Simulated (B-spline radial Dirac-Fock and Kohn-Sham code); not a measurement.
How the binding energies of Pa¹⁷⁺ add up

System: the Pa¹⁷⁺ ion, configuration [Xe] 4f14 5d6; nuclear rms radius 5.6995 fm (A = 231).

Calculated with an atomic code on a B-spline grid, using relaxed Dirac-Fock hole states (ΔSCF) with Breit and QED corrections and a finite nucleus. No correlation. Energies are counted from the vacuum level.

All terms are in eV, carry their sign (relaxation lowers the binding energy) and add up to the binding energy; ⟨r⟩ is the mean radius of the orbital in the initial state.

```
subshell  −ε (Koopmans)  relaxation    Breit      QED  binding energy  ⟨r⟩ (bohr)
      1s       113745.8      -94.71  -461.98  -246.23        112942.9       0.014
      2s        21612.1      -53.42   -57.02   -40.44         21461.2       0.057
   2p1/2        20817.0      -59.11   -94.25    -2.94         20660.7       0.047
   2p3/2        17187.0      -53.30   -50.84    -5.20         17077.7       0.057
      3s         5762.3      -26.91   -11.28    -9.53          5714.6       0.149
   3p1/2         5402.3      -28.43   -19.02    -0.98          5353.9       0.141
   3p3/2         4559.1      -25.29    -9.57    -1.39          4522.8       0.159
   3d3/2         3990.0      -28.89    -8.38     0.66          3953.4       0.137
   3d5/2         3819.2      -27.84    -5.53     0.24          3786.1       0.142
      4s         1741.5       -8.89    -2.64    -2.53          1727.4       0.325
   4p1/2         1578.6       -9.03    -4.51    -0.21          1564.8       0.324
   4p3/2         1356.4       -7.51    -1.99    -0.32          1346.6       0.358
   4d3/2         1095.1       -7.85    -1.46     0.19          1085.9       0.356
   4d5/2         1053.7       -7.38    -0.78     0.09          1045.6       0.366
   4f5/2          710.2       -8.06    -0.08     0.17           702.2       0.356
   4f7/2          699.6       -7.82     0.22     0.13           692.1       0.361
      5s          630.4       -1.42    -0.67    -0.65           627.7       0.671
   5p1/2          562.5       -1.36    -1.08    -0.04           560.0       0.693
   5p3/2          506.5       -1.05    -0.45    -0.07               ?       0.756
      5d          400.4       -0.83    -0.18     0.04           399.4       0.837
```

Task: Which binding energy belongs in the row of 5p3/2?

Result: 504.9 eV, the sum of the terms in that row (to rounding).

For the deepest level, K (1s), the Breit terms make up -0.409 % of the binding energy, QED -0.218 % and orbital relaxation -0.084 %.

Spin-orbit splittings: 2p 3583.1 eV, 3p 831.1 eV, 3d 167.3 eV, 4p 218.2 eV, 4d 40.33 eV, 4f 10.08 eV, 5p 55.10 eV.

Going to the tabulated ground configuration of the next ion removes an electron from O4,5 (5d), computed at 399.4 eV. NIST lists 395 ± 3 eV as the ionisation energy of this species (theoretical), -4.43 eV from the computed value. Where a p, d or f shell is open in either ion the computed value averages over both j values and all terms, while the table refers to the lowest levels; that difference holds spin-orbit splitting (largest in heavy or highly charged ions), term energies where several electrons share open shells, and correlation, and it can reach 10 % or more.
